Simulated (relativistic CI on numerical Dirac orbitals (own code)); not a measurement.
Bk⁵⁶⁺: q coefficients and field-shift factors

Computed by Dirac-Coulomb-Breit CI, KLI orbitals optimised for each configuration, derivatives by finite differences, unscaled Slater integrals, QED left out (own radial code, finite nucleus).

Configurations in the expansion (outside the closed core [Ar] 3d10): 4s2.4p6.4d5, 4s2.4p6.4d4.4f, 4s2.4p4.4d7, 4s.4p6.4d6, 4p6.4d7, 4s2.4p6.4d4.5s, 4s2.4p6.4d3.5s2, 4p6.4d5.5s2. Levels of other configurations are missing.

With x = (α/α₀)² − 1 an excitation energy changes as ω = ω₀ + qx; K = 2q/ω₀ is the relative enhancement. Terms are leading LS components, so labels can repeat. The field-shift factor is F = δν/δ⟨r²⟩ for the transition from the lowest level.

Lowest level 4s2.4p6.4d5 2D_5/2.

| Level | ω₀ (cm⁻¹) | q (cm⁻¹) | F (GHz/fm²) |
| --- | --- | --- | --- |
| 4s2.4p6.4d5 6S_5/2 | 543817 | 630100 | 64.7 |
| 4s2.4p6.4d5 4G_7/2 | 599970 | 625000 | 64.6 |
| 4s2.4p6.4d5 4D_3/2 | 605529 | 628800 | 62.8 |
| 4s2.4p6.4d5 2H_11/2 | 613288 | 620500 | 67.5 |
| 4s2.4p6.4d5 2G_9/2 | 637071 | 626200 | 66 |
| 4s2.4p6.4d5 2D_5/2 | 653287 | 630800 | 64.7 |
| 4s2.4p6.4d5 2F_7/2 | 673086 | 628000 | 63.7 |
| 4s2.4p6.4d5 2S_1/2 | 673603 | 642900 | 63.1 |
| 4s2.4p6.4d5 2D_3/2 | 758160 | 643200 | 68.3 |
| 4s2.4p6.4d5 6S_5/2 | 1133867 | 1.255e+06 | 126 |
| 4s2.4p6.4d5 4D_7/2 | 1180825 | 1.256e+06 | 127 |
| 4s2.4p6.4d5 4G_11/2 | 1189553 | 1.251e+06 | 131 |
| 4s2.4p6.4d5 4G_9/2 | 1195518 | 1.253e+06 | 128 |
| 4s2.4p6.4d5 4D_1/2 | 1212349 | 1.26e+06 | 126 |
| 4s2.4p6.4d5 4P_3/2 | 1218528 | 1.26e+06 | 128 |
| 4s2.4p6.4d5 2I_13/2 | 1219585 | 1.248e+06 | 133 |
| 4s2.4p6.4d5 2F_5/2 | 1226096 | 1.257e+06 | 127 |
| 4s2.4p6.4d5 2H_9/2 | 1254851 | 1.256e+06 | 131 |
| 4s2.4p6.4d5 2G_7/2 | 1266811 | 1.255e+06 | 127 |
| 4s2.4p6.4d5 4F_5/2 | 1270427 | 1.259e+06 | 130 |
| 4s2.4p6.4d5 2D_3/2 | 1272330 | 1.255e+06 | 123 |
| 4s2.4p6.4d5 4P_1/2 | 1300465 | 1.26e+06 | 126 |
| 4s2.4p6.4d5 2G_7/2 | 1306295 | 1.257e+06 | 130 |

At this charge energies of transitions that change n are usually good to better than 1 %, and those within a shell (Δn = 0) to a few per cent.

Task: Which transition from the lowest level has the largest |K|?

Result: 4s2.4p6.4d5 6S_5/2 at 543817 cm⁻¹, K = 2.32.
